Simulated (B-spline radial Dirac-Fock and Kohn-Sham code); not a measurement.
# Dipole and non-dipole photoemission parameters of Hs⁶⁺ 5p1/2

System: hassium as Hs⁶⁺, [Rn] 5f14 6d2 (predicted ground configuration); threshold 631.4 eV (orbital energy of the model). The computed values come from a radial atomic solver: Dirac-Hartree-Slater photoionisation with a Latter tail; cross sections with all multipoles, angular parameters from the dipole term and its interference with E2.

Input of the calculation (task.json; shells as n, l, electrons):

```json
{"items": [{
  "Z": 108,
  "q": 6,
  "cfg": [[1, 0, 2], [2, 0, 2], [2, 1, 6], [3, 0, 2], [3, 1, 6], [3, 2, 10], [4, 0, 2], [4, 1, 6], [4, 2, 10], [4, 3, 14], [5, 0, 2], [5, 1, 6], [5, 2, 10], [5, 3, 14], [6, 0, 2], [6, 1, 6], [6, 2, 2]],
  "A": 269,
  "rrms": 5.9666,
  "do": "xps",
  "hv": [56.7, 60, 80, 83.2, 92.9, 150, 169.0, 213.0, 246.0, 250.0, 289.0, 304.0, 330.0, 332.0, 333.0, 524.0, 931.0, 1000, 1810.0, 1980.0, 2000, 2470.0, 2530.0, 4020.0, 4100.0, 5414.7, 12000, 12300.0, 13000.0, 15000]
}]}
```

Launch: `python xray2_run.py task.json out`

For linearly polarised light dσ/dΩ = σ/(4π) [1 + β P₂(cos θ) + (δ + γ cos²θ) sin θ cos φ], with θ from the polarisation vector and φ the angle between the beam and the projection of the electron momentum on the plane normal to the polarisation.

| hν (eV) | σ (kb) | β | γ | δ |
| --- | --- | --- | --- | --- |
| 931 | 15.6 | 0.124 | 0.027 | 0.078 |
| 1000 | 13.3 | 0.024 | 0.044 | 0.080 |
| 1810 | 6.22 | 0.661 | 0.980 | -0.006 |
| 1980 | 5.77 | 0.814 | 1.047 | -0.017 |
| 2000 | 5.72 | 0.830 | 1.053 | -0.018 |
| 2470 | 4.71 | 1.126 | 1.072 | -0.035 |
| 2530 | 4.59 | 1.154 | 1.064 | -0.036 |
| 4020 | 2.82 | 1.528 | 0.670 | -0.040 |
| 4100 | 2.76 | 1.538 | 0.649 | -0.040 |
| 5414.7 | ? | ? | ? | ? |
| 12000 | 0.598 | 1.706 | 0.065 | -0.022 |
| 12300 | 0.574 | 1.704 | 0.074 | -0.022 |
| 13000 | 0.522 | 1.701 | 0.100 | -0.021 |
| 15000 | 0.405 | 1.689 | 0.194 | -0.019 |

Question: Give the values at Cr Kα (5414.7 eV).

Answer: σ = 1.98 kb, β = 1.641, γ = 0.359, δ = -0.034.
